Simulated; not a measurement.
Trial structure: AsH3, start shape: trigonal planar.

```xyz
4

As     0.0000     0.0000     0.0000
H      1.4631     0.0000     0.0000
H     -0.7316     1.2671     0.0000
H     -0.7316    -1.2671     0.0000
```
Charge 0, spin multiplicity 1.

Q: Does this structure survive relaxation with frozen-core CCSD(T)/def2-TZVP, restricted, and what comes out?

A: After 3 energy evaluations the energy has fallen by 0.01 kcal/mol and the intended bonds are there, in a shape that is trigonal planar. The end point (D3h): first-order saddle, 1124i cm⁻¹. The lowest imaginary mode moves mainly H2, H3, H4. The symmetry of the start probably held the run here.
Followed downhill from there, the structure relaxes by a further 39.7 kcal/mol and now the bonds are those of the previous point, in a shape that is pyramidal, angles summing to 277° (now against before: As–H 1.52 against 1.47 Å; sorted bond angles differing by up to 28°). The end point (C3v): minimum.

Final distances As1–H2 1.519 Å, As1–H3 1.519 Å, As1–H4 1.519 Å; angles at As1 92, 92, 92°.

Bonds are judged by distance (1.2 times the sum of covalent radii, 1.32 for bridging hydrogen, 1.5 where pieces are held stiffly; atoms across a flat four-ring of two O, N, S or halogen bridges, and doubly bridged s-block atoms, are not joined).
